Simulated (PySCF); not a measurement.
Isomers of C6H16Sn, from PySCF, PBE0-D3(BJ)/def2-SVP geometry optimisation, gas phase, def2 core potentials past Kr. One conformer each, no zero-point energy, no frequencies.

Task: Which is lower in electronic energy at this level?
A. Sn(iPr)Me3, `C[CH](C)[Sn]([CH3])([CH3])[CH3]`: A = 1901, B = 1224, C = 1088 MHz, dipole 0.12 D
B. SnHMe2(tBu), `[H][Sn]([CH3])([CH3])[C](C)(C)C`: A = 2106, B = 1184, C = 1010 MHz, dipole 0.58 D

Result: A. That is Sn(iPr)Me3 (`[Sn]([CH](C)C)([CH3])([CH3])[CH3]`), 2.9 kcal/mol below the other.

```
                         SMILES  mapped SMILES      E (Eh)  relative (kcal/mol)  relative (kJ/mol)  dipole (D)
C[CH](C)[Sn]([CH3])([CH3])[CH3]              –  -452.11169                  0.0                0.0        0.12
[H][Sn]([CH3])([CH3])[C](C)(C)C              –  -452.10713                  2.9               12.0        0.58
```

Run times: of two timed runs behind this (PBE0-D3(BJ)/def2-SVP geometry optimisation; inputs of 23 atoms), the shorter needed 6.1 min of wall time and the longer 6.3 min, on one thread of AMD EPYC or Intel Xeon at 2.5 GHz. The hosts were shared with other jobs, which can slow a run.
